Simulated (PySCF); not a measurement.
Mc¹⁰¹⁺ (moscovium, charge +101): Hartree-Fock from Schrödinger to Dirac-Coulomb

Occupied: 1s1/2, 2s1/2, 2p1/2, 2p3/2, 3s1/2, 3p1/2. Hartree-Fock calculated with PySCF 2.14 in an even-tempered Gaussian basis (18 s from 23 bohr⁻², ratio 2.3; 17 p from 28 bohr⁻², ratio 2.3), Gaussian nucleus throughout. NR is non-relativistic, sf-X2C the spin-free one-electron X2C Hamiltonian, X2C adds the bare one-electron spin-orbit term, X2C-SNSO screens it by Boettger's factors, DC is four-component Dirac-Coulomb, and the Gaunt term is added at first order (total energies over the DC spinors, levels after relaxing the spinors in that mean field). QED terms are absent. Levels marked empty are virtual spinors of this ion; the basis has s and p functions only, so 3d, which can lie below the n = 4 levels, is absent.

```json
{"Hamiltonian": "X2C", "E (hartree)": "-34756.2972", "E − E(DC) (hartree)": "24.0238", "CPU seconds": "0.47"}
{"Hamiltonian": "X2C-SNSO", "E (hartree)": "-34734.0532", "E − E(DC) (hartree)": "46.2677", "CPU seconds": "0.43"}
{"Hamiltonian": "DC", "E (hartree)": "-34780.3209", "E − E(DC) (hartree)": "0.0000", "CPU seconds": "22"}
{"Hamiltonian": "DC+Gaunt", "E (hartree)": "-34705.0305", "E − E(DC) (hartree)": "75.2904", "CPU seconds": "36"}
```

```json
{"level (eV)": "1s1/2", "X2C": "-218001.0", "X2C-SNSO": "-218019.4", "DC": "-218516.8", "DC+Gaunt": "-217351.6"}
{"level (eV)": "2s1/2", "X2C": "-53769.9", "X2C-SNSO": "-53775.7", "DC": "-53878.8", "DC+Gaunt": "-53715.4"}
{"level (eV)": "2p1/2", "X2C": "-53135.9", "X2C-SNSO": "-52834.9", "DC": "-52973.6", "DC+Gaunt": "-52706.6"}
{"level (eV)": "2p3/2", "X2C": "-39938.0", "X2C-SNSO": "-39982.8", "DC": "-40030.8", "DC+Gaunt": "-39904.5"}
{"level (eV)": "3s1/2", "X2C": "-21233.4", "X2C-SNSO": "-21235.2", "DC": "-21260.4", "DC+Gaunt": "-21218.3"}
{"level (eV)": "3p1/2", "X2C": "-20974.9", "X2C-SNSO": "-20897.0", "DC": "-20934.5", "DC+Gaunt": "-20866.4"}
{"level (eV)": "3p3/2 (empty)", "X2C": "-17137.6", "X2C-SNSO": "-17150.7", "DC": "-17162.3", "DC+Gaunt": "-17129.7"}
{"level (eV)": "4s1/2 (empty)", "X2C": "-10981.1", "X2C-SNSO": "-10981.7", "DC": "-10991.1", "DC+Gaunt": "-10975.3"}
```

```csv
interval (eV),X2C,X2C-SNSO,DC,DC+Gaunt
2p3/2 − 2p1/2,13200,12850,12940,12800
```

Weight of the small component: 1s1/2 0.221, 2s1/2 0.0556, 2p1/2 0.0563, 2p3/2 0.0420, 3s1/2 0.0215, 3p1/2 0.0216, 3p3/2 0.0176, 4s1/2 0.0110.

The whole ladder took 64 s of wall time on 1 thread of AMD EPYC 7R43 64-Core Processor (shared host), launched as `OMP_NUM_THREADS=1 python relrun3.py TASK.json OUT` (a driver that calls PySCF for each Hamiltonian).
